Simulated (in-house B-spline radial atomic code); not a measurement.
# The radium ion Ra⁴⁺: [Kr] (4d3/2)3 (4d5/2)6 4f14 5s2 (5p1/2)2 (5p3/2)3 5d10 6s2 6p6 (with a hole in an inner shell)

Method: Dirac-Hartree-Fock, average of the jj configuration, Fermi nucleus of rms radius 5.7211 fm. Calculated with a B-spline radial code for spherical atoms.

Effective charges: Z_r = [3n² - l(l+1)]/(2<r>) from the radius, Z_e = n√(-2ε) from the energy, and Slater's rules. Values are occupation-weighted means over j. An effective charge above Z reflects the relativistic contraction of the inner shells.

```tsv
shell	electrons	ε (eV)	<r> (bohr)	Z_r	Z_e	Slater
1s	2	-104730	0.01457	102.98	87.74	87.70
2s	2	-19478	0.06043	99.29	75.67	83.85
2p	6	-16675	0.05571	89.76	70.02	83.85
3s	2	-4970.2	0.157	86.01	57.34	76.75
3p	6	-4158.8	0.1596	78.34	52.45	76.75
3d	10	-3294.7	0.1464	71.73	46.68	66.85
4s	2	-1315.8	0.3425	70.07	39.34	60.25
4p	6	-1040.7	0.3646	63.08	34.98	60.25
4d	9	-714.23	0.3821	54.96	28.98	49.20
4f	14	-375.92	0.3822	47.10	21.03	38.45
5s	2	-329.07	0.7241	51.79	24.59	31.55
5p	5	-245.78	0.8038	45.41	21.25	31.55
5d	10	-132.54	0.9534	36.19	15.61	18.85
6s	2	-85.643	1.583	34.12	15.05	12.10
6p	6	-60.069	1.839	28.82	12.61	12.10
```

The least bound orbital is 6p3/2 at -57.27 eV, and it is also the most diffuse (<r> = 1.895 bohr). The part-filled 4d shell lies below the filled 6p shell in orbital energy.

For the 1s electron the small component carries 11.5 % of the norm, the zero-frequency Breit interaction raises the level by 437.7 eV, self-energy by 293 eV, and vacuum polarisation lowers it by 68.55 eV.

Time and hardware: the run behind this needed 1.4 s of wall time on one thread (processor not recorded).
